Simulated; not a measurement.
`CN(C)BO` + H₂ → `BN(C)C` + H₂O at 600 K and 1 bar (hydrogenolysis of a B–O bond).

Calculated with an electronic-structure code (gas phase, PBE0-D4/def2-TZVP geometries, no zero-point term in ΔE). CCSD(T)/CBS is the MP2 limit (def2-TZVPP, def2-QZVPP) plus CCSD(T) − MP2 in def2-TZVPP, frozen cores. This one scheme is used for every species. Each species was taken in one conformer, which may not be the lowest.

| species | CCSD(T)/CBS energy (Eh) | H − E (kJ/mol) | S (J/(mol·K)) |
| --- | --- | --- | --- |
| `CN(C)BO` | -235.67433 | 353.5 | 415.5 |
| H₂ | -1.17544 | 43.9 | 150.8 |
| `BN(C)C` | -160.43703 | 327.8 | 370.0 |
| H₂O | -76.37941 | 76.8 | 212.8 |

H − E and S are ideal-gas, rigid-rotor, harmonic terms from PBE0-D4/def2-TZVP, for one conformer and one mirror image of each species. For small species the MP2-based limit differs from directly extrapolated CCSD(T) by up to some mEh (0.8 for H₂); such offsets cancel only in part. 1 Eh = 2625.50 kJ/mol, R = 8.31446 J/(mol·K).

Q: By hand: ΔE, ΔH, ΔS and ΔG.

A: ΔE = (-160.43703) + (-76.37941) − (-235.67433) − (-1.17544) = 0.03333 Eh = 87.5 kJ/mol. Δ(H − E) = 327.8 + 76.8 − 353.5 − 43.9 = 7.2, so ΔH = 94.7 kJ/mol. ΔS = 370.0 + 212.8 − 415.5 − 150.8 = 16.5 J/(mol·K). ΔG = 94.7 − 600 × (16.5)/1000 = 84.8 kJ/mol.

Q: By hand: the equilibrium constant, and the temperature at which ΔG would vanish if ΔH and ΔS stayed fixed.

A: log₁₀ K = −ΔG/(RT ln 10) = -7.4. ΔG = 0 at ΔH/ΔS = 5739 K, far beyond where these terms or the molecules hold.

ΔH outweighs TΔS. A doubt of 5 kJ/mol in ΔE shifts log₁₀ K by 0.4 here. Other conformers and mirror images would add mixing entropy, several J/(mol·K) or more a flexible species. These are equilibria of isolated gas molecules and say nothing of rates. Largest T1 diagnostic: 0.012 (customary marks: 0.02 for closed shells, 0.045 for open ones).

Wall-clock times of runs on species here (2 to 13 atoms): CCSD(T)/def2-QZVPP single point (2 runs), 0.15 to 1.4 s each on 2 threads; PBE0-D4/def2-TZVP relaxation (4 runs), 0.15 to 36 s each on 2 to 4 threads; MP2/def2-QZVPP single point (2 runs), 24 to 55 s each on 2 to 4 threads; CCSD(T)/def2-TZVPP single point (4 runs), 0.1 s to 3.8 min each on 2 to 4 threads. The processor was Arm Neoverse V2 (where recorded). Some hosts were shared with other jobs. The program was a development build.
